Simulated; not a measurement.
Values are calculated unless marked as measured or tabulated.
Ne4+, configuration [He] 2s2 2p2 (the NIST ground configuration).

Level of theory: non-relativistic Kohn-Sham, PBE, spin-polarised, spherical densities, point nucleus; open shells are filled with parallel spins first (a radial shooting solver on a logarithmic mesh with Libxc functionals).

Energy parts (hartree):
| part | energy |
|---|---|
| total | -120.62139 |
| kinetic | 120.46787 |
| electron-nucleus | -267.17252 |
| Hartree | 35.67786 |
| exchange-correlation | -9.59461 |

Orbitals (lengths in bohr, moments of r in powers of bohr):
| orbital | occ. | eigenvalue (hartree) | <r^4> |
|---|---|---|---|
| 1s up | 1 | -34.98611 | 0.002942 |
| 1s down | 1 | -34.88318 | 0.002902 |
| 2s up | 1 | -4.90074 | 0.8126 |
| 2s down | 1 | -4.66019 | 0.8808 |
| 2p up | 2 | -4.11530 | 0.7402 |
| 2p down | 0 | -3.85752 | 0.8338 |
| 3s up | 0 | -1.54514 | 34.34 |

The highest occupied level is 2p up at -111.98 eV. Spin moment in Bohr magnetons: 2. For comparison, the ionisation energy in NIST's Atomic Spectra Database is 126.25 eV (measured). In exact Kohn-Sham theory the highest level is minus the ionisation energy, but local and semilocal functionals leave it too shallow, through self-interaction and a potential that decays too fast; potentials with the right tail come closer. Virial ratio -V/T = 2.00127. The electron density at the nucleus is 635.5 e/bohr^3. The spin density at the nucleus is -0.136 e/bohr^3 (1s -1.137, 2s 1.000), a Fermi contact field of -7.15 T.

Run time: the run behind this took 0.08 s (wall time) on one thread (processor not recorded).
